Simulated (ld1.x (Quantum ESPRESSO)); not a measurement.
# Pseudopotential generation for antimony: ultrasoft, PBEsol, scalar-relativistic.

ld1.x (Quantum ESPRESSO) 7.5 input, shortened:

```
&input
   title='Sb', zed=51., rel=1, dft='PBESOL', iswitch=3,
   config='[Kr] 4d10 5s2 5p3 5d-2'
 /
 &inputp
   pseudotype=3, tm=.true., lloc=-2, rcloc=1.70,
   nlcc=.false.,
   which_augfun='PSQ', rmatch_augfun_nc=.true.
 /
6
5S  1  0   2.00   0.00  1.65  2.25  0.0
5S  1  0   0.00   1.35  1.65  2.25  0.0
5P  2  1   3.00   0.00  1.60  2.20  0.0
5P  2  1   0.00   0.35  1.60  2.20  0.0
5D  3  2  -2.00   0.45  1.90  2.45  0.0
5D  3  2  -2.00   2.75  1.90  2.45  0.0
 &test
   configts(1)='5s2 5p3'
 /
```

(1) Estimate the cutoffs (Ry, on a coarse ladder) from which the occupation-weighted sum of valence levels, in a spherical-Bessel basis at the reference potential, stays within 10 and 1 mRy of its value at 400 Ry.

(2) What does a ghost test show?

(3) Is the overlap operator S = 1 + Σ q|β⟩⟨β| positive definite (Bessel basis up to 400 Ry)?

Answers

(1) 6 Ry and 8 Ry.

(2) No extra level below or beside the all-electron valence levels (s, p, d, f tested).

(3) Yes: its lowest eigenvalue is 0.40 (s channel).

Its largest configuration-test error is -106 meV (5s2 5p0). Test run stopped at test 4 of 7 (negative rho).

Time and hardware: the calculation behind this took 2.1 s on one thread (processor not recorded).
